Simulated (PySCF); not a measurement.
Members of one family of related compounds. Computed with PySCF 2.14.0, density-fitted response routines, TDDFT wB97X-D/def2-SVPD, vertical, gas phase, core orbitals frozen in the response. Geometries: PBE0-D3(BJ)/def2-SVP; one conformer of each isolated species. Triplets are in the Tamm–Dancoff approximation. 'Strongest' means the level of largest summed f among the lowest 10 singlets; it needn't be the same kind of state in each. Relativistic effects are left out although some hold elements past zinc.

Task: Rank by computed HOMO energy, highest first.
A. `[C]([AlH2-][S+](C)C)(C)(C)C`
B. `C[S+](C)[AlH2-][NH][SiH3]`
C. `[Br][AlH2-][S+](C)C`
D. `C[S+](C)[AlH2-][O]C(F)F`

Result: A (-8.12 eV), B (-8.68 eV), C (-9.33 eV), D (-9.74 eV).

| SMILES | HOMO (eV) | LUMO (eV) | f (S1) | strongest (eV) | f (strongest) | α (au) | S1 mainly |
| --- | --- | --- | --- | --- | --- | --- | --- |
| C[S+](C)[AlH2-][C](C)(C)C | -8.12 | 1.64 | 0.006 | 7.35 | 0.14 | 128.0 | H→L (56%) |
| C[S+](C)[AlH2-][NH][SiH3] | -8.68 | 1.49 | 0.008 | 7.45 | 0.06 | 111.9 | H→L (77%) |
| C[S+](C)[AlH2-][Br] | -9.33 | 1.29 | 0.011 | 7.47 | 0.16 | 97.8 | H→L (72%) |
| C[S+](C)[AlH2-][O]C(F)F | -9.74 | 1.50 | 0.010 | 8.39 | 0.17 | 91.7 | H-1→L (52%) |

H and L stand for HOMO and LUMO.


Cost: 4 timed runs behind this (TDDFT wB97X-D/def2-SVPD; inputs of 13 to 25 atoms) took 3.1 to 3.9 min of wall time each, on one thread of Arm Neoverse V1 or Arm Neoverse V2. The hosts were shared, so the times are rough.
